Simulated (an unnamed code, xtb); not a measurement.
## Isomers of C6H7OP in order of energy

11 gas-phase structures of C6H7OP, from a drawn sample of its isomers (lower ones may exist). Each was relaxed with GFN2-xTB; where two conformers were screened, the lower at r2SCAN-D4/def2-SVP is listed:

A. `C#C[P@]1(=O)C=CCC1`, a singlet
B. `C=CC1=COC(C)=P1`, a singlet
C. `COC1=CC=PC=C1`, a singlet
D. `C=CC1=C(C)OC=P1`, a singlet
E. `C/C=P\c1ccco1`, a singlet
F. `C1=PC(C2CC2)=CO1`, a singlet
G. `C1=CP=C(C2CC2)O1`, a singlet
H. `COC1=CC=CP=C1`, a singlet
I. `C=CC1=C[P@H](=O)C=C1`, a singlet
J. `C=CC1=PC=C(C)O1`, a singlet
K. `COC1=CC=CC=P1`, a singlet

Q: Which do you expect lowest at r2SCAN-D4/def2-SVP, and how would the others follow?

A: Calculated order at r2SCAN-D4/def2-SVP: H (0.0), C (0.7), K (0.9), J (6.6), D (12.1), B (12.6), G (17.6), E (19.3), F (22.9), I (24.7), A (36.4) kcal/mol. Less than 1 kcal/mol parts H and C; C and K; D and B, so the order within those pairs means little.

Energies above the lowest of each column, in kcal/mol; the last columns are at B3LYP-D3(BJ)/def2-SVP geometries and were run for some of them only (a dash: not run or not comparable):

```csv
structure,GFN2-xTB,HF/STO-3G,r2SCAN-D4/def2-SVP,B3LYP-D3(BJ)/def2-SVP,CCSD(T)/def2-SVP + ΔMP2/def2-TZVPP
H,1.7,0.2,0.0,0.0,0.0
C,2.7,0.0,0.7,0.7,1.2
K,1.4,0.0,0.9,1.0,1.9
J,3.8,7.4,6.6,7.8,5.9
D,6.4,11.2,12.1,12.3,–
B,7.2,11.8,12.6,12.1,–
G,5.5,9.5,17.6,–,–
E,13.5,21.5,19.3,–,–
F,8.6,14.1,22.9,–,–
I,0.0,119.0,24.7,–,–
A,11.3,109.2,36.4,–,–
```

CCSD(T)/def2-SVP + ΔMP2/def2-TZVPP puts H lowest of those it was run on; GFN2-xTB picks I. Flexible structures stand in one conformer each, not always the lowest. Frequencies (GFN2-xTB) were run for C, H, J, K alone. ΔMP2 is the change of the MP2 energy from the smaller to the larger basis.

Over these structures GFN2-xTB departs from r2SCAN-D4/def2-SVP by 7.8 kcal/mol on average once a common shift is removed. The r2SCAN-D4/def2-SVP energy: about 2.2 s on a shared host (unnamed code).

Hardware for the timed runs behind this: 4 threads of Arm Neoverse V1. The machines were shared, and the unnamed code was a development build.
